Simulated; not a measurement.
A structure relaxed at PBE-D4/def2-SVP, charge 0, quartet:

```xyz
46

Cr   -0.0084   -0.0207    0.0169
O     1.8254   -0.2562    0.6936
C     2.7567   -1.0261    0.2500
C     4.0909   -0.8696    0.9456
C     2.6143   -1.9638   -0.7892
C     1.3993   -2.2121   -1.4864
C     1.3616   -3.3257   -2.5121
N     0.2953   -1.5195   -1.2589
H     4.8494   -1.5910    0.5895
H     4.4693    0.1621    0.7889
H     3.9532   -0.9894    2.0399
H     3.4892   -2.5707   -1.0571
H     2.3530   -3.7942   -2.6559
H     1.0091   -2.9424   -3.4928
H     0.6483   -4.1164   -2.1960
H    -0.5257   -1.8180   -1.7988
O    -0.2862    1.5072    1.2342
C    -0.0897    2.7614    1.0357
C    -0.3948    3.6462    2.2249
C     0.3735    3.3341   -0.1613
C     0.7042    2.5912   -1.3268
C     1.1813    3.3430   -2.5526
N     0.6122    1.2735   -1.3884
H    -0.2494    4.7212    2.0102
H    -1.4407    3.4754    2.5535
H     0.2553    3.3552    3.0762
H     0.4913    4.4250   -0.1996
H     1.2504    4.4319   -2.3741
H     0.4870    3.1750   -3.4027
H     2.1808    2.9774   -2.8686
H     0.8867    0.8758   -2.2940
O    -1.8536    0.0931   -0.6449
C    -2.9376   -0.3513   -0.1021
C    -4.2059    0.0353   -0.8304
C    -3.0083   -1.1308    1.0616
C    -1.8756   -1.5619    1.8120
C    -2.1031   -2.4078    3.0475
N    -0.6416   -1.2447    1.4736
H    -5.1083   -0.4407   -0.4036
H    -4.3296    1.1382   -0.7958
H    -4.1168   -0.2374   -1.9021
H    -4.0011   -1.4431    1.4114
H    -3.1637   -2.6964    3.1673
H    -1.7930   -1.8491    3.9558
H    -1.4901   -3.3321    3.0062
H     0.0856   -1.6112    2.0994
```

Task: Give its formula, name or SMILES.

Result: mer-Cr(acnac)3 (C₁₅H₂₄CrN₃O₃).

Task: Summarise the bond lengths by kind (pairs closer than 1.2 times the sum of covalent radii, bridged metal pairs left out).

Result: 12 × C–C 1.40 to 1.52 Å; 3 × C–N 1.32 Å; 3 × C–O 1.28 to 1.29 Å; 3 × Cr–O 1.96 to 1.97 Å; 3 × Cr–N 1.99 to 2.01 Å; 21 × C–H 1.10 to 1.11 Å; 3 × H–N 1.03 Å. The metal has 6 neighbours: O 1.97 Å, N 1.99 Å, O 1.97 Å, N 2.01 Å, O 1.96 Å, N 2.01 Å.

Single mean-field runs in def2-SVP are fitted with def2-universal-jkfit.

The PBE-D4/def2-SVP relaxation behind this (46 atoms in its input) took 22 s (wall time) on one NVIDIA H100 GPU, with 4 threads of AMD EPYC 7R13. Command: `dft run in.yaml --threads 4 --pin off --events-out ev --progress --plain --max-ram 46080MiB --backend cuda --devices 0, --max-vram 37GiB`. The host and GPU were shared, so the time is rough. The program was a development build.
